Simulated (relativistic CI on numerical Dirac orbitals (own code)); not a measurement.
Computed by Dirac-Coulomb-Breit CI, separate exchange-only KLI orbitals for each configuration, model QED (radiative potential, 1s self-energy scaled to tabulated hydrogen-like ionisation energies), unscaled Slater integrals (own radial code, finite nucleus).

CI space (outside the closed core [Ar] 3d10): 4s2 4p6 4d10 4f12, 4s2 4p6 4d9 4f13, 4s2 4p6 4d10 4f11 5s, 4s2 4p6 4d8 4f14, 4s2 4p6 4d10 4f10 5s2, 4s2 4p6 4d10 4f11 5p, 4s2 4p5 4d10 4f13, 4s2 4p6 4d10 4f10 5s 5p, 4s2 4p6 4d10 4f11 5d, 4s2 4p6 4d9 4f12 5s, 4s2 4p6 4d10 4f10 5p2, 4s2 4p6 4d10 4f10 5s 5d, 4s2 4p6 4d9 4f11 5s2, 4s2 4p4 4d10 4f14, 4s 4p6 4d10 4f13, 4s2 4p6 4d8 4f13 5s, 4s2 4p6 4d10 4f11 5f, 4s2 4p6 4d9 4f12 5p, 4s2 4p5 4d9 4f14, 4s2 4p6 4d10 4f11 6s, 4s2 4p6 4d10 4f11 5g, 4s2 4p6 4d10 4f11 6p, 4s2 4p6 4d8 4f13 5d, 4s2 4p5 4d10 4f12 5s, 4s2 4p6 4d10 4f11 6d, 4p6 4d10 4f14, 4s 4p6 4d9 4f14, 4s2 4p6 4d10 4f11 7s, 4s2 4p4 4d10 4f13 5s, 4s 4p6 4d10 4f12 5s, 4s 4p5 4d10 4f14, 4s 4p5 4d10 4f13 5s, 4p6 4d10 4f13 5s, 4s 4p6 4d10 4f12 6s, 4p6 4d10 4f13 5p. Levels of other configurations are missing.

At this charge energies of transitions that change n are usually good to better than 1 %, and those within a shell (Δn = 0) to a few per cent.

Outline of the computed level scheme of Rf XLVII. Lowest level of each configuration: 4s2 4p6 4d10 4f12 3H_6 at 0.000 eV; 4s2 4p6 4d10 4f11 5s 5I°_8 at 350.120 eV.

Some strong electric-dipole decays among the lowest 45 levels: 4s2 4p6 4d10 4f11 5s 3D°_1 → 4s2 4p6 4d10 4f12 1D_2 (4.5e+07 s⁻¹); 4s2 4p6 4d10 4f11 5s 3D°_1 → 4s2 4p6 4d10 4f12 3P_0 (3.0e+07 s⁻¹); 4s2 4p6 4d10 4f11 5s 3P°_2 → 4s2 4p6 4d10 4f12 1D_2 (2.6e+07 s⁻¹); 4s2 4p6 4d10 4f11 5s 3F°_3 → 4s2 4p6 4d10 4f12 1D_2 (2.5e+07 s⁻¹); 4s2 4p6 4d10 4f11 5s 3I°_6 → 4s2 4p6 4d10 4f12 3H_5 (1.5e+07 s⁻¹); 4s2 4p6 4d10 4f11 5s 1H°_5 → 4s2 4p6 4d10 4f12 3F_4 (1.2e+07 s⁻¹); 4s2 4p6 4d10 4f11 5s 3H°_6 → 4s2 4p6 4d10 4f12 3H_6 (1.0e+07 s⁻¹); 4s2 4p6 4d10 4f11 5s 3F°_4 → 4s2 4p6 4d10 4f12 1G_4 (8.2e+06 s⁻¹).

LS names give the leading component of a level, which can be under half, so a name can repeat, a term be missing and a line seem to break the LS rules.

Time and hardware: the run behind this took 19 s of wall time on one thread (processor not recorded).
